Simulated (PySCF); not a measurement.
**Vertical ionisation energy: calculation against experiment**

Computed at ωB97X-D3(BJ)/ma-def2-TZVP // PBE0-D3(BJ)/def2-SVP with PySCF (density fitting, grid level 2). The prefix ma- adds one diffuse s and one diffuse p function on all atoms but H. ωB97X-D3(BJ) is ωB97X-V with D3(BJ) in place of VV10.

```tsv
molecule	computed / eV	measured / eV	difference
N-ethylmethylamine, CCNC (C3H9N)	8.69	8.15	0.54
C/C=C/CC (C5H10)	9.10	9.23	-0.13
aziridine, C1CN1 (C2H5N)	9.85	9.85	0.00
carbon tetrabromide, BrC(Br)(Br)Br (CBr4)	10.70	10.40	0.30
trimethylborane, CB(C)C (C3H9B)	10.90	10.69	0.21
vinylidene fluoride, C=C(F)F (C2H2F2)	10.44	10.70	-0.25
1,1,2-trichloroethane, ClCC(Cl)Cl (C2H3Cl3)	11.39	11.48	-0.09
aluminum chloride, [Cl][Al]([Cl])[Cl] (AlCl3)	12.08	12.01	0.07
```

Measured values: NIST Chemistry WebBook, evaluated or the median of agreeing entries (photoelectron band maxima). Mean signed difference 0.08 eV, mean absolute 0.20 eV, over these rows.

N-ethylmethylamine: the gap is larger than usual, and may come from another state, site, conformer or species, from an onset or band maximum that doesn't mark the energy named, from the functional or basis, or from an outlying measurement.

Q: What do calculation and experiment give for trisilane, `[SiH3][SiH2][SiH3]` (H8Si3)?

A: Computed 10.06 eV, measured 9.87 eV.

Differences come from unrounded values, so a last digit can differ from that of the printed terms.

Run times: 9 timed runs behind this (inputs of 4 to 15 atoms) needed 1.9 to 26 min of wall time each (median 8.8 min), on one thread of various AMD EPYC, Arm Neoverse and Intel Xeon processors. The hosts were shared, so the times are rough.
